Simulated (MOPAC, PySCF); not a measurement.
C5H6, SMILES `C1=CCC=C1`, neutral singlet in the gas phase. 

Cartesian coordinates (Å):
SMILES: C1=CC=CC1
```xyz
11

C      0.5107     1.0922     0.4966
C     -0.7753     0.8902     0.1635
C     -0.9309    -0.5040    -0.3700
C      0.4606    -1.0606    -0.2885
C      1.2803    -0.1225     0.2152
H      0.9297     1.9995     0.9081
H     -1.5875     1.5958     0.2530
H     -1.6428    -1.0922     0.2217
H     -1.3150    -0.5094    -1.3972
H      0.7290    -2.0606    -0.5942
H      2.3412    -0.2284     0.3919
```
Charge 0, spin multiplicity 1.

All levels are single points at this geometry (B3LYP-D3(BJ)/def2-TZVP); Pople sets use spherical d functions. Orbital energies aren't observables, and empty levels follow the basis.

AM1 in MOPAC gives HOMO (eV) = -9.18.

Q: Estimate the HOMO (eV) from each of these levels: B3LYP-D3(BJ)/def2-TZVP in PySCF; PBE-D3(BJ)/def2-TZVP in PySCF; BP86/6-31G* in PySCF; HF/6-31G* in PySCF; PM6 in MOPAC.

A: 
```csv
level,HOMO (eV)
B3LYP-D3(BJ)/def2-TZVP in PySCF,-6.13
PBE-D3(BJ)/def2-TZVP in PySCF,-5.34
BP86/6-31G* in PySCF,-5.05
HF/6-31G* in PySCF,-8.20
PM6 in MOPAC,-9.23
```
